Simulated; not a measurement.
CF₃O₂S, charge -1, singlet, geometry from GFN2-xTB (a state made from the parent by changing its charge) (a gas-phase anion, which may not be bound at this level). Base run: B3LYP/3-21G.

Here is a job for the program.
Input:
```yaml
crystal:
  periodic: [false, false, false]
  atoms:
    - {symbol: O, position_ang: [1.39666609, -1.43255648, 0.08775083]}
    - {symbol: S, position_ang: [1.15542731, -0.06581208, -0.39535671]}
    - {symbol: O, position_ang: [1.67724716, 0.97336227, 0.50318587]}
    - {symbol: C, position_ang: [-0.86985186, 0.10259734, -0.00628660]}
    - {symbol: F, position_ang: [-1.24095312, -0.09853008, 1.27677367]}
    - {symbol: F, position_ang: [-1.35886960, 1.33062000, -0.34668808]}
    - {symbol: F, position_ang: [-1.60673638, -0.77531624, -0.74831521]}
basis:
  gaussian:
    orbitals: 3-21G.json
hamiltonian:
  xc: b3lyp
total_charge: -1
```
The basis file holds 3-21G in the JSON format of the Basis Set Exchange.

The bond that is stretched is that between atoms 5 and 4. A test that says stable can miss a lower solution.

Each row names what was changed in the base input (with any setting that the change needs).

```json
[
 {"change": "base", "ΔE vs base (mEh)": "0.000", "<S^2>": "0.000", "stability test says": "minimum (restricted orbitals)"},
 {"change": "spin_polarized = on; lower_state_search = off", "ΔE vs base (mEh)": "0.000", "<S^2>": "0.000", "stability test says": "undecided (no full test)"},
 {"change": "spin_polarized = on; lower_state_search = standard", "ΔE vs base (mEh)": "0.000", "<S^2>": "0.000", "stability test says": "minimum"},
 {"change": "bond × 1.25", "ΔE vs base (mEh)": "24.466", "<S^2>": "0.000", "stability test says": "minimum (restricted orbitals)"},
 {"change": "spin_polarized = on; lower_state_search = off; bond × 1.25", "ΔE vs base (mEh)": "24.466", "<S^2>": "0.000", "stability test says": "undecided (no full test)"},
 {"change": "spin_polarized = on; lower_state_search = standard; bond × 1.25", "ΔE vs base (mEh)": "24.466", "<S^2>": "0.000", "stability test says": "minimum"},
 {"change": "bond × 1.5", "ΔE vs base (mEh)": "70.545", "<S^2>": "0.000", "stability test says": "minimum (restricted orbitals)"},
 {"change": "spin_polarized = on; lower_state_search = off; bond × 1.5", "ΔE vs base (mEh)": "70.545", "<S^2>": "0.000", "stability test says": "undecided (no full test)"},
 {"change": "spin_polarized = on; lower_state_search = standard; bond × 1.5", "ΔE vs base (mEh)": "70.545", "<S^2>": "0.000", "stability test says": "minimum"},
 {"change": "bond × 1.8", "ΔE vs base (mEh)": "116.2", "<S^2>": "0.000", "stability test says": "minimum (restricted orbitals)"},
 {"change": "spin_polarized = on; lower_state_search = off; bond × 1.8", "ΔE vs base (mEh)": "116.2", "<S^2>": "0.000", "stability test says": "undecided (no full test)"},
 {"change": "spin_polarized = on; lower_state_search = standard; bond × 1.8", "ΔE vs base (mEh)": "113.4", "<S^2>": "0.318", "stability test says": "minimum"},
 {"change": "bond × 2.2", "ΔE vs base (mEh)": "156.4", "<S^2>": "0.000", "stability test says": "minimum (restricted orbitals)"},
 {"change": "spin_polarized = on; lower_state_search = off; bond × 2.2", "ΔE vs base (mEh)": "140.6", "<S^2>": "0.587", "stability test says": "undecided (no full test)"},
 {"change": "spin_polarized = on; lower_state_search = standard; bond × 2.2", "ΔE vs base (mEh)": "140.6", "<S^2>": "0.587", "stability test says": "minimum"},
 {"change": "bond × 3.0", "ΔE vs base (mEh)": "184.0", "<S^2>": "0.000", "stability test says": "minimum (restricted orbitals)"},
 {"change": "spin_polarized = on; lower_state_search = off; bond × 3.0", "ΔE vs base (mEh)": "154.4", "<S^2>": "0.707", "stability test says": "undecided (no full test)"},
 {"change": "spin_polarized = on; lower_state_search = standard; bond × 3.0", "ΔE vs base (mEh)": "154.4", "<S^2>": "0.707", "stability test says": "minimum"}
]
```

A gas-phase anion may not be bound at this level; its values then depend on the basis.

Where a bond breaks into two radicals, a solution with restricted orbitals usually stops being the lowest and lies too high; an unrestricted one lies lower at the price of spin contamination, which <S^2> shows.
